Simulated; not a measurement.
A nudged elastic band was laid between two geometries of CH₃AlFS (7 atoms, charge 1, multiplicity 1).

Method: RKS PBE0-D4/STO-3G.

| Property | Result |
| --- | --- |
| movable images | 9 |
| climbing image | yes |
| spring | 5.0 eV/Å² |
| optimiser | quadratic models (default) |
| start path | IDPP |
| force threshold | 0.05 eV/Å |
| iteration limit | 60 |
| end points | relaxed |

Image 0:

```xyz
7
Properties=species:S:1:pos:R:3
C -0.450 1.323 0.356
S 1.079 0.774 0.173
Al 0.605 -1.394 -0.378
F -1.008 -1.443 -0.349
H -0.653 2.373 0.634
H -1.330 0.660 0.207
H 1.756 -2.293 -0.642
```

Image 10:

```xyz
7
Properties=species:S:1:pos:R:3
C -0.452 1.321 0.355
S 1.079 0.776 0.174
Al 0.607 -1.392 -0.378
F -1.006 -1.441 -0.349
H -1.329 0.656 0.205
H -0.656 2.372 0.634
H 1.757 -2.292 -0.642
```

Question: What changes between the two ends?

Answer: No bond is made or broken. The dihedral H6–C1–S2–Al3 goes from 0 to 180°. The two ends are copies of one structure, up to a mirror image or an exchange of like atoms.

Question: What energy profile does the band end with?

Answer: It converged. The highest image is number 5 of 0 to 10, 107.7 kJ/mol above the ends, which have the same energy within 2 meV. A vibrational analysis at the climbing image gives one clearly imaginary mode, 629i cm⁻¹: a first-order saddle point. Limits of this set-up: minimal basis.

```
image  path coordinate (Å)  energy (kJ/mol)  dihedral H6–C1–S2–Al3 (°)
    0                 0.00              0.0                          0
    1                 0.52              2.0                          0
    2                 1.05              7.3                          6
    3                 1.57             28.1                         27
    4                 2.09             71.8                         57
    5                 2.62            107.7                         94
    6                 3.15             71.2                        129
    7                 3.68             27.5                        156
    8                 4.21              7.0                        175
    9                 4.73              2.1                       -180
   10                 5.26              0.0                        180
```

Question: What is the geometry of the highest image?

Answer: 
```xyz
7
Properties=species:S:1:pos:R:3
C -0.657 1.091 1.027
S 0.690 0.269 0.577
Al 0.767 -1.204 -1.118
F -0.724 -1.235 -1.721
H -0.882 2.113 0.652
H -1.331 0.729 1.834
H 2.137 -1.763 -1.251
```

Question: What are the harmonic wavenumbers there?

Answer: 629i, 100, 111, 193, 424, 460, 620, 999, 1058, 1059, 1139, 1602, 2563, 3330, 3486 cm⁻¹.

Time of the run: 9.7 min on 1 thread of Intel(R) Xeon(R) Processor @ 2.50GHz (Skylake/Cascade Lake) (shared host), peak memory 0.11 GiB.
